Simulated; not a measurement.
The dubnium ion Db3+, configuration [Rn] 5f14 6d1.5 7d0.5 (fractional occupations, a model configuration).

Calculated with a radial shooting solver on a logarithmic mesh with Libxc functionals: Dirac Kohn-Sham, PBE, spin-unpolarised, spherical densities, finite nucleus; open shells are shared between the two j in proportion to 2j + 1; Fermi nuclear charge, rms radius 5.96 fm (estimated from 0.836 A^(1/3) + 0.57 fm).

Energy parts (Ry):
| part | energy |
|---|---|
| total | -79434.2409 |
| kinetic | 106239.7488 |
| electron-nucleus | -213168.3157 |
| Hartree | 28726.9160 |
| exchange-correlation | -1232.5900 |

Orbitals (lengths in bohr, moments of r in powers of bohr):
| orbital | occ. | eigenvalue (Ry) | <r^4> | <r> | <r^2> |
|---|---|---|---|---|---|
| 1s1/2 | 2 | -11841.03 | 9.346e-08 | 0.01106 | 0.0001759 |
| 2s1/2 | 2 | -2334.743 | 0.00001173 | 0.04547 | 0.002528 |
| 2p1/2 | 2 | -2267.089 | 6.344e-06 | 0.03592 | 0.001673 |
| 2p3/2 | 4 | -1710.595 | 0.00001576 | 0.04810 | 0.002825 |
| 3s1/2 | 2 | -614.9980 | 0.0004183 | 0.1195 | 0.01652 |
| 3p1/2 | 2 | -582.7653 | 0.0003433 | 0.1111 | 0.01457 |
| 3p3/2 | 4 | -450.2201 | 0.0006625 | 0.1328 | 0.02056 |
| 3d3/2 | 4 | -399.6844 | 0.0004048 | 0.1136 | 0.01516 |
| 3d5/2 | 6 | -375.2888 | 0.0004822 | 0.1197 | 0.01671 |
| 4s1/2 | 2 | -170.1729 | 0.007998 | 0.2570 | 0.07477 |
| 4p1/2 | 2 | -154.8116 | 0.007837 | 0.2531 | 0.07317 |
| 4p3/2 | 4 | -118.0539 | 0.01391 | 0.2937 | 0.09801 |
| 4d3/2 | 4 | -93.97341 | 0.01356 | 0.2861 | 0.09431 |
| 4d5/2 | 6 | -87.65932 | 0.01568 | 0.2974 | 0.1016 |
| 4f5/2 | 6 | -55.94644 | 0.01373 | 0.2781 | 0.08959 |
| 4f7/2 | 8 | -54.14337 | 0.01470 | 0.2834 | 0.09290 |
| 5s1/2 | 2 | -42.42080 | 0.1240 | 0.5163 | 0.2983 |
| 5p1/2 | 2 | -35.84712 | 0.1396 | 0.5285 | 0.3140 |
| 5p3/2 | 4 | -25.91643 | 0.2508 | 0.6119 | 0.4205 |
| 5d3/2 | 4 | -16.32026 | 0.3636 | 0.6598 | 0.4943 |
| 5d5/2 | 6 | -14.87327 | 0.4287 | 0.6872 | 0.5360 |
| 5f5/2 | 6 | -4.04115 | 1.609 | 0.8837 | 0.9285 |
| 5f7/2 | 8 | -3.79498 | 1.826 | 0.9089 | 0.9841 |
| 6s1/2 | 2 | -8.31680 | 2.703 | 1.111 | 1.378 |
| 6p1/2 | 2 | -6.21915 | 3.983 | 1.213 | 1.650 |
| 6p3/2 | 4 | -4.51913 | 8.395 | 1.460 | 2.389 |
| 6d3/2 | 0.6 | -2.24896 | 31.00 | 1.969 | 4.415 |
| 6d5/2 | 0.9 | -2.12089 | 37.73 | 2.070 | 4.878 |
| 6f5/2 | 0 | -0.82941 | 703.0 | 4.377 | 21.56 |
| 6f7/2 | 0 | -0.82447 | 726.7 | 4.421 | 21.97 |
| 7s1/2 | 0 | -2.21548 | 81.52 | 2.612 | 7.585 |
| 7p1/2 | 0 | -1.73122 | 146.1 | 3.012 | 10.11 |
| 7p3/2 | 0 | -1.47048 | 263.5 | 3.510 | 13.69 |
| 7d3/2 | 0.2 | -0.95174 | 886.7 | 4.761 | 25.25 |
| 7d5/2 | 0.3 | -0.92573 | 987.1 | 4.893 | 26.68 |

The highest occupied level is 7d5/2 at -12.595 eV. The configuration is held as typed, so some empty levels lie below it. The density falls to 0.001 e/bohr^3 at r = 3.84 bohr.

Cost: the run behind this took 0.34 s of wall time on one thread of Arm Neoverse N1. The host was shared, so the time is rough.
